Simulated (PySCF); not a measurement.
[PySCF: PBE0-D3(BJ)/def2-SVP geometry; shieldings: GIAO PBE0/pcSseg-1; non-relativistic; averaged over atoms made equivalent by symmetry, fast rotation or ring inversion; one conformer; no solvent]

δ = σ(ref) − σ, references computed at the same level: $^{1}$H (31.27 ppm), $^{13}$C (184.41 ppm) against TMS. Carbons bonded to boron are broad in practice. Shifts are as computed. Against solution values, carbons near 30 ppm lie about +2 ppm off and those near 130 ppm about +5 ppm. Of 1313 compounds with measured shifts, 239 miss one by over three times the rms of a fit or turn the order of signals round; such compounds aren't used in these exercises. OH and NH positions are gas-phase values without hydrogen bonding to other molecules.

Q: Order these molecules by the shift of their most shielded carbon, lowest δ first.
A. C#CCB(Cl)Cl
B. FC(F)(F)S[BH2-][n+]1ccccc1
C. C[NH][AlH][CH3]

A: C (-13.8 ppm, methyl carbon bonded to Al), A (19.6 ppm, propargylic sp3 CH2 bonded to B), B (130.0 ppm, aromatic CH).

Q: Order these molecules by the shift of their most deshielded carbon-bound hydrogen, lowest δ first.
A. FC(F)(F)S[BH2-][n+]1ccccc1
B. C#CCB(Cl)Cl
C. CCO[Si](OCC)(OCC)OCC
D. C[NH][AlH][CH3]

A: B (2.34 ppm, hydrogen on a propargylic sp3 CH2 bonded to B), D (2.88 ppm, hydrogen on a methyl carbon bonded to N), C (3.76 ppm, hydrogen on an sp3 CH2 bonded to O), A (9.34 ppm, hydrogen on an aromatic CH next to a ring nitrogen).

Q: How many $^{13}$C and $^{1}$H signals does each give (equivalence by symmetry and fast rotation, but not about amide C–N or C=N bonds)? `C[NH][AlH][CH3]`, `CCO[Si](OCC)(OCC)OCC`, `FC(F)(F)S[BH2-][n+]1ccccc1`, `C#CCB(Cl)Cl`

A: C[NH][AlH][CH3]: 2 C, 4 H; CCO[Si](OCC)(OCC)OCC: 2 C, 2 H; FC(F)(F)S[BH2-][n+]1ccccc1: 4 C, 4 H; C#CCB(Cl)Cl: 3 C, 2 H.

Time and hardware: 4 timed runs behind this (PBE0/pcSseg-1 NMR shielding; inputs of 9 to 33 atoms) took 8.6 to 91 s of wall time each, on 1 to 2 threads of Arm Neoverse V2 or Intel Xeon Platinum 8488C (where recorded). Some hosts were shared, so the times are rough.
